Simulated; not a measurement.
Reactions of C₂H₆BFOSi, SMILES `BC(=C)O[SiH2]F`.

Gas-phase electronic energies from the program, PBE0-D4/def2-TZVP geometries. CCSD(T)/CBS is the MP2 limit (def2-TZVPP, def2-QZVPP) plus CCSD(T) − MP2 in def2-TZVPP, frozen cores. This one scheme is used for every species. For Ge outer-core shells are correlated without core-valence functions, which leaves a few kJ/mol of doubt a bond. Scalar relativity is left out up to krypton. Each species was taken in one conformer, which may not be the lowest.

Q: Order these by ΔE at CCSD(T)/CBS, lowest first. (Estimate.)
A. `BC(=C)O[SiH2]F` + `NC(F)S` → `BNC(F)S` + `C=CO[SiH2]F`
B. `BC(=C)O[SiH2]F` + `BNC` → `BN(B)C` + `C=CO[SiH2]F`
C. `BC(=C)O[SiH2]F` + CH₃NH₂ → `CN[SiH2]F` + `BC(=C)O`
D. `BC(=C)O[SiH2]F` + `BC=C` → `B/C=C/B` + `C=CO[SiH2]F`
E. `BC(=C)O[SiH2]F` + `[GeH3][C]#[C][GeH3]` → `F[SiH2]C#[C][GeH3]` + `BC(=C)[O][GeH3]`
F. `BC(=C)O[SiH2]F` + `[CH3][GeH]([F])[GeH3]` → `[CH3][GeH]([F])[SiH2]F` + `BC(=C)[O][GeH3]`
G. `BC(=C)O[SiH2]F` + `N=C(N)F` → `BNC(=N)F` + `C=CO[SiH2]F`

A: A (-116.2 kJ/mol), G (-102.5 kJ/mol), B (-75.5 kJ/mol), D (+11.2 kJ/mol), C (+24.1 kJ/mol), E (+58.5 kJ/mol), F (+110.2 kJ/mol).

Largest T1 diagnostic: 0.014, for `BNC(=N)F`.

Wall times of runs on species here (7 to 12 atoms): PBE0-D4/def2-TZVPP single point (18 runs), 0.85 to 15 s each; PBE0-D4/def2-TZVP vibrational analysis (12 runs), 25 s to 9 min each. They ran on 2 to 4 threads of various AMD EPYC, Arm Neoverse and Intel Xeon processors (where recorded). Some hosts were shared with other jobs. The program was a development build.
